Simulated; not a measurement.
Cd5+, configuration [Ar] 3d10 4s2 4p4 4d7 5d2 (not the ground configuration). All-electron calculation, scalar-relativistic Kohn-Sham, SCAN, spin-polarised, spherical densities, finite nucleus; open shells are filled with parallel spins first (spin-orbit coupling, left out, can overturn this in heavy ions); meta-GGA in the generalised Kohn-Sham scheme; Fermi nuclear charge, rms radius 4.6087 fm. Program: a radial shooting solver on a logarithmic mesh with Libxc functionals.

Normalised radial functions P(r) = r R(r), r in bohr:

r,4s down,4p down,4d up
0.001395,0.0681,0.0016,0.0000
0.001845,0.0865,0.0026,0.0000
0.002461,0.1098,0.0043,0.0000
0.003256,0.1369,0.0071,0.0001
0.004343,0.1692,0.0118,0.0001
0.005747,0.2038,0.0193,0.0003
0.007665,0.2398,0.0317,0.0006
0.01014,0.2698,0.0509,0.0013
0.01353,0.2863,0.0813,0.0028
0.01804,0.2745,0.1267,0.0061
0.02387,0.2198,0.1882,0.0128
0.03184,0.1046,0.2689,0.0265
0.04212,-0.0668,0.3551,0.0520
0.05618,-0.2751,0.4252,0.0993
0.07434,-0.4379,0.4301,0.1755
0.09915,-0.4500,0.3110,0.2904
0.1312,-0.2194,0.0417,0.4272
0.175,0.2337,-0.3397,0.5512
0.2334,0.6482,-0.6346,0.5725
0.3088,0.6536,-0.5922,0.4047
0.4118,0.0811,-0.0939,0.0031
0.5449,-0.7432,0.6290,-0.5197
0.7268,-1.2551,1.1500,-0.9644
0.9616,-1.1212,1.1351,-1.0809
1.283,-0.6192,0.7226,-0.8441
1.697,-0.2159,0.3024,-0.4691
2.263,-0.0400,0.0725,-0.1704
3.019,-0.0034,0.0088,-0.0381
3.994,-0.0001,0.0005,-0.0045
5.327,0.0000,0.0000,-0.0002
7.049,0.0000,0.0000,0.0000

4s down: eigenvalue -196.82 eV, 3 radial nodes at r = 0.0381, 0.152, 0.424 bohr, <r> = 0.853 bohr, 90 % of the charge inside 1.23 bohr. 4p down: eigenvalue -155.55 eV, 2 radial nodes at r = 0.136, 0.428 bohr, <r> = 0.915 bohr, 90 % of the charge inside 1.33 bohr. 4d up: eigenvalue -101.94 eV, 1 radial node at r = 0.413 bohr, <r> = 1.04 bohr, 90 % of the charge inside 1.56 bohr.

The calculation behind this took 0.27 s (wall time) on one thread (processor not recorded).
